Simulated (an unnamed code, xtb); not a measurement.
One start, two levels: C3H10Ga2 (intended: SMILES CC[CH]([GaH2])[GaH2]), torsions set: C1-C2-C3-Ga4 = 120 deg, H6-C1-C2-C3 = 180 deg, Ga5-C3-Ga4-H12 = 120 deg.

```xyz
15

C     -0.7324    -0.2293     1.4709
C      0.3359     0.5934     0.8404
C      0.8136     0.0544    -0.4846
Ga     0.4729     1.4627    -1.8881
Ga    -0.1708    -1.6049    -0.9179
H     -1.0085     0.2614     2.4429
H     -0.4108    -1.2614     1.7448
H     -1.6556    -0.2297     0.8283
H     -0.0725     1.6078     0.6670
H      1.2337     0.6639     1.4837
H      1.9200    -0.1186    -0.4650
H     -0.1966     2.8356    -1.4112
H      0.0581     1.0269    -3.3052
H     -1.3598    -2.0794     0.0968
H      0.7730    -2.9829    -1.1026
```
Charge 0, spin multiplicity 1.

With GFN2-xTB in xtb the first stationary point (minimum) lies 103.3 kJ/mol below the start; the intended bonds are there; point group C1.

Question: What does B3LYP (VWN5)/def2-TZVP, restricted in the unnamed code give from the same start?

Answer: The same connectivity: the first stationary point (minimum) lies 160.8 kJ/mol below the start; the intended bonds are there; point group Cs.
Bond lengths (Å): C1–C2 1.529, C1–H6 1.092, C1–H7 1.093, C1–H8 1.093, C2–C3 1.543, C2–H9 1.096, C2–H10 1.096, C3–Ga4 1.987, C3–Ga5 1.987, C3–H11 1.104, Ga4–H12 1.577, Ga4–H13 1.575, Ga5–H14 1.577, Ga5–H15 1.575; angles (°): C2–C1–H6 111.1, C2–C1–H7 111.3, C2–C1–H8 111.3, H6–C1–H7 107.6, H6–C1–H8 107.5, H7–C1–H8 107.9, C1–C2–C3 114.0, C1–C2–H9 108.5, C1–C2–H10 108.5, C3–C2–H9 110.0, C3–C2–H10 110.0, H9–C2–H10 105.4, C2–C3–Ga4 116.0, C2–C3–Ga5 116.0 (the first ones only). The multiplicity was held at 1; other spin states were not compared, and one may lie lower.
B3LYP (VWN5): Another start of this set ends 4.48 kJ/mol lower at this level (same bonds; that end against this one: another conformation, C–C–C–Ga torsions 64/168° against 67°; C1). Bonds are judged by distance (1.2 times the sum of covalent radii, 1.32 for bridging hydrogen, 1.5 where pieces are held stiffly; atoms across a flat four-ring of two O, N, S or halogen bridges, and doubly bridged s-block atoms, are not joined).
